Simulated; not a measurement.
Reactions of CdH$_{5}$NOSi (`[NH2][Cd][O][SiH3]`).

Calculated with an electronic-structure code (gas phase, PBE0-D4/def2-TZVP geometries, no zero-point term in ΔE). CBS: MP2 limit from def2 TZ/QZ plus the TZ coupled-cluster correction, frozen cores. This one scheme is used for every species, atoms too. No spin–orbit coupling; open shells (•) take unrestricted orbitals. Spin–orbit coupling would lower the free atoms: a little for O, Si. def2 core potentials past Kr. For Br, Cd outer-core shells are correlated without core-valence functions, so the limit isn't a true one: a few kJ/mol of doubt a bond, and 10 to 20 or more in all where bonds break to atoms. Scalar relativity is left out up to krypton. Each species was taken in one conformer, which may not be the lowest.

Problem. Order these by ΔE at CCSD(T)/CBS, lowest first. (An estimate is asked.)
A. `[NH2][Cd][O][SiH3]` + `CSB(C)N` → `C[S][Cd][NH2]` + `CB(N)O[SiH3]`
B. `[NH2][Cd][O][SiH3]` + HBr → `[SiH3][O][Cd][Br]` + NH₃
C. `[NH2][Cd][O][SiH3]` + `O[SiH3]` → `[SiH3][O][Cd][O][SiH3]` + NH₃
D. `[NH2][Cd][O][SiH3]` + HCl → `[SiH3][O][Cd][Cl]` + NH₃
E. `[NH2][Cd][O][SiH3]` → Cd (atom) + 5 H• + N• + O• + Si•
F. `[NH2][Cd][O][SiH3]` + `[OH][Al]([F])[F]` → `[F][Al]([F])[O][SiH3]` + `[NH2][Cd][OH]`
G. `[NH2][Cd][O][SiH3]` + `BOC[SiH3]` → `[SiH3]BOC[SiH3]` + `[NH2][Cd][OH]`
H. `[NH2][Cd][O][SiH3]` + CH₃SH → `C[S][Cd][NH2]` + `O[SiH3]`

Solution. B (-1.58 eV), D (-1.31 eV), A (-1.06 eV), H (-0.50 eV), C (-0.33 eV), F (+0.02 eV), G (+1.38 eV), E (+27.35 eV).

Largest T1 diagnostic: 0.016, for `[NH2][Cd][OH]`.

Wall times of runs on species here (2 to 14 atoms): PBE0-D4/def2-TZVP relaxation (17 runs), 0.65 to 94 s each on 2 to 4 threads, plus one NVIDIA H100 GPU for one of the runs; PBE0-D4/def2-TZVP vibrational analysis (15 runs), 1.5 s to 2.8 min each on 2 to 4 threads, plus one NVIDIA H100 GPU for one of the runs. They ran on various AMD EPYC, Arm Neoverse and Intel Xeon processors (where recorded). Some hosts and some GPUs were shared, so the times are rough. The program was a development build.
